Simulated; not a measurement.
Species: Th VI. Configuration: [Hg] 6p5. Calculated with a radial shooting solver on a logarithmic mesh with Libxc functionals: scalar-relativistic Kohn-Sham, LDA (Slater exchange, Perdew-Wang correlation), spin-polarised, spherical densities, finite nucleus; open shells are filled with parallel spins first (spin-orbit coupling, left out, can overturn this in heavy ions); Fermi nuclear charge, rms radius 5.7848 fm.

Radial electron density D(r) = 4 pi r^2 rho(r):

r (bohr)  D(r) (e/bohr)  spin D(r)
0.002781          66.43  0.0000323
0.003709          86.56   0.000182
0.004986          107.2   0.000586
0.006651          122.8    0.00152
0.008942          129.1    0.00363
0.01193           124.1    0.00766
0.01603           114.9     0.0146
0.02139           117.7     0.0234
0.02875           142.9     0.0292
0.03835           171.5     0.0230
0.05156           168.9    0.00427
0.06877           142.7   0.000999
0.09245           147.9     0.0368
0.1233            168.1     0.0489
0.1658            130.9    0.00110
0.2211            101.2     0.0480
0.2973            119.3     0.0953
0.3965            89.45   -0.00156
0.5331            45.37      0.163
0.711             35.42      0.181
0.956             22.55   -0.00543
1.275             11.51      0.506
1.714             6.572      0.835
2.286             2.397      0.395
3.074            0.3231     0.0566
4.1             0.01329    0.00226

D(r) has 4 maxima, at r = 0.00894, 0.0436, 0.121, 0.302 bohr, and minima at 0.0179, 0.0775, 0.216 bohr, inside which lie 1.85, 10.91, 30.07 electrons.

The run behind this needed 0.3 s (wall time) on one thread (processor not recorded).
